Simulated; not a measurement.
Reaction (redistribution): `[F][AlH][SiH2]Cl` + `O=[CH][SnH3]` → `O=[CH][AlH][F]` + `Cl[SiH2][SnH3]`

Computed with an electronic-structure code on PBE0-D4/def2-TZVP structures; ΔE is electronic, products minus reactants. CCSD(T)/CBS adds triple-zeta CCSD(T) − MP2 to the extrapolated MP2 energy (def2 sets, frozen cores). DFT in def2-TZVPP. B3LYP here is the variant with VWN-RPA as its local correlation; programs differ in this. HSE06 is defined as in plane-wave codes. Elements past krypton have def2 core potentials. For Sn outer-core shells are correlated without core-valence functions, which leaves a few kJ/mol of doubt a bond. One conformer a species, not always the lowest.

`[F][AlH][SiH2]Cl`:

Cartesian coordinates in Å:
```
F -1.744 -0.752 1.846
Al -0.541 0.239 1.297
Si 0.320 -0.257 -0.948
Cl 1.813 1.118 -1.372
H -0.057 1.399 2.251
H 0.921 -1.613 -1.061
H -0.711 -0.134 -2.013
```

`O=[CH][SnH3]`:

```xyz
7

O     1.118   -1.902    0.203
C     0.861   -0.809    0.617
Sn   -0.567    0.531   -0.408
H     1.349   -0.439    1.550
H     0.235    1.978   -0.836
H    -1.153   -0.269   -1.790
H    -1.843    0.910    0.663
```

`O=[CH][AlH][F]`:

Cartesian coordinates in Å:
```
O -0.258 0.081 1.912
C 0.463 -0.140 0.964
Al -0.379 0.115 -0.847
F 0.534 -0.166 -2.192
H 1.516 -0.461 1.157
H -1.876 0.571 -0.995
```

`Cl[SiH2][SnH3]`:

Z-matrix (Å, degrees):
```
Si
Sn 1 2.563
Cl 1 2.065 2 109.3
H 1 1.484 2 111.7 3 -118.9
H 1 1.484 2 111.7 3 118.9
H 2 1.708 1 110.2 3 179.5
H 2 1.705 1 110.0 3 -60.6
H 2 1.705 1 110.0 3 59.6
```

| level | ΔE (kJ/mol) | difference from CCSD(T)/CBS |
| --- | --- | --- |
| LDA (SPW92) | -25.8 | 8.9 |
| PBE-D4 | -24.5 | 10.2 |
| revPBE-D4 | -23.7 | 11.0 |
| BLYP-D4 | -27.9 | 6.8 |
| r2SCAN-D4 | -28.0 | 6.7 |
| B97M-V | -29.3 | 5.4 |
| PBE0-D4 | -28.5 | 6.2 |
| B3LYP-D4 | -31.0 | 3.7 |
| r2SCANh-D4 | -29.7 | 5.0 |
| r2SCAN0-D4 | -31.8 | 2.9 |
| HSE06-D4 | -28.4 | 6.3 |
| BHLYP-D4 | -35.0 | -0.3 |
| CAM-B3LYP-D4 | -33.1 | 1.6 |
| ωB97X-V | -31.4 | 3.3 |
| ωB97M-V | -37.7 | -3.0 |
| B2PLYP | -32.6 | 2.1 |
| PBE-QIDH | -33.0 | 1.7 |
| PBE | -23.5 | 11.2 |
| revPBE | -22.1 | 12.6 |
| BLYP | -26.0 | 8.7 |
| r2SCAN | -27.8 | 6.9 |
| PBE0 | -27.6 | 7.1 |
| B3LYP | -29.4 | 5.3 |
| r2SCANh | -29.4 | 5.3 |
| r2SCAN0 | -31.5 | 3.2 |
| CAM-B3LYP | -32.1 | 2.6 |
| LC-ωPBE | -31.2 | 3.5 |
| RPA@PBE/def2-TZVPP | -30.5 | 4.2 |
| HF/def2-SVP | -37.3 | -2.6 |
| MP2/def2-SVP | -38.0 | -3.3 |
| CCSD/def2-SVP | -35.2 | -0.5 |
| CCSD(T)/def2-SVP | -34.3 | 0.4 |
| HF/def2-TZVPP | -33.1 | 1.6 |
| MP2/def2-TZVPP | -38.0 | -3.3 |
| SCS-MP2/def2-TZVPP | -35.5 | -0.8 |
| CCSD/def2-TZVPP | -32.5 | 2.2 |
| CCSD(T)/def2-TZVPP | -31.6 | 3.1 |
| MP2/def2-QZVPP | -39.8 | -5.1 |
| HF/CBS(def2) | -33.2 | 1.5 |
| MP2/CBS(def2) | -41.1 | -6.4 |
| CCSD(T)/CBS | -34.7 | 0 |

Largest T1 diagnostic among the species: 0.016.

From PBE to PBE0 (25 % exact exchange), in def2-TZVPP and without D4, ΔE moves by −4.1 kJ/mol. Leaving LDA and LC-ωPBE aside and taking each functional with its dispersion term where it has one, the values spread over 14.1 kJ/mol, from ωB97M-V to revPBE-D4.

CCSD(T)/CBS has its own doubt, a few kJ/mol and more with outer-core shells, so smaller differences from it don't rank the levels.

Wall times of runs on species here (6 to 8 atoms): revPBE-D4/def2-TZVPP single point (4 runs), 1.4 to 2.6 s each; LC-wPBE/def2-TZVPP single point (4 runs), 1.8 to 3.3 s each; CAM-B3LYP-D4/def2-TZVPP single point (4 runs), 2 to 4.7 s each; r2SCAN0-D4/def2-TZVPP single point (4 runs), 3.3 to 7 s each; wB97M-V/def2-TZVPP single point (4 runs), 7.5 to 16 s each; PBE0-D4/def2-TZVP vibrational analysis (4 runs), 56 s to 2.3 min each. They ran on 2 threads of Arm Neoverse V1 or Intel Xeon 6975P-C. The hosts were shared, and the program was a development build.
